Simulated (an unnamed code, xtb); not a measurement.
## Two isomers of C6H8N+

Structure a: `Cc1cc[nH+]cc1`, a singlet. Structure b: `Cc1ccc[nH+]c1`, a singlet. Both are isolated ions in the gas phase, relaxed with B3LYP-D3(BJ)/def2-SVP.

Quicker runs give these differences E(b) − E(a): GFN2-xTB +0.084 eV; HF/STO-3G +0.098 eV (at GFN2-xTB geometries); r2SCAN-D4/def2-SVP +0.084 eV (at GFN2-xTB geometries).

Problem. Estimate E(b) − E(a) at the level CCSD(T)/def2-SVP + ΔMP2/def2-TZVPP.

Solution. Calculated at CCSD(T)/def2-SVP + ΔMP2/def2-TZVPP: E(b) − E(a) = +0.057 eV, so structure a lies lower.

How the difference moves with the method:

```csv
level,geometry,E(b) − E(a) (eV),departure from the last row (eV),"job, with rough time for the two"
GFN2-xTB,GFN2-xTB,+0.084,+0.027,optimisation
HF/STO-3G,GFN2-xTB,+0.098,+0.040,"single point, 0.28 s"
r2SCAN-D4/def2-SVP,GFN2-xTB,+0.084,+0.027,"single point, 3.3 s"
B3LYP-D3(BJ)/def2-SVP,B3LYP-D3(BJ)/def2-SVP,+0.071,+0.014,"optimisation, 44 s"
HF/def2-SVP,B3LYP-D3(BJ)/def2-SVP,+0.114,+0.056,part of the CCSD(T) run
MP2/def2-SVP,B3LYP-D3(BJ)/def2-SVP,+0.028,−0.029,part of the CCSD(T) run
CCSD(T)/def2-SVP,B3LYP-D3(BJ)/def2-SVP,+0.057,0.000,single point
CCSD(T)/def2-SVP + ΔMP2/def2-TZVPP,B3LYP-D3(BJ)/def2-SVP,+0.057,,"single point, 54 s"
```

As drawn, both hold the same kinds of bond in the same numbers.

The levels shown agree on the order. The largest departure from CCSD(T)/def2-SVP + ΔMP2/def2-TZVPP is that of HF/def2-SVP, 0.056 eV. The last row adds to CCSD(T) the change of the MP2 difference between the two basis sets, here 0.000 eV.

With thermal terms from frequencies at re-optimised GFN2-xTB minima (ideal gas, soft modes damped towards free rotors, one conformer each, 298.15 K, 1 atm): the zero-point term adds +0.004 eV; ΔH is +0.061 and ΔG +0.062 eV.

The correlated steps freeze 7 core orbitals. Codes used: unnamed code, xtb 6.7.1; the last row on 4 threads of Arm Neoverse V2 on a shared host.

Wall time of the runs with 15 atoms in the input: unnamed code (10 runs), 0.14 to 35 s each. They ran on 4 threads of Arm Neoverse V2. The machines were shared, and the unnamed code was a development build.
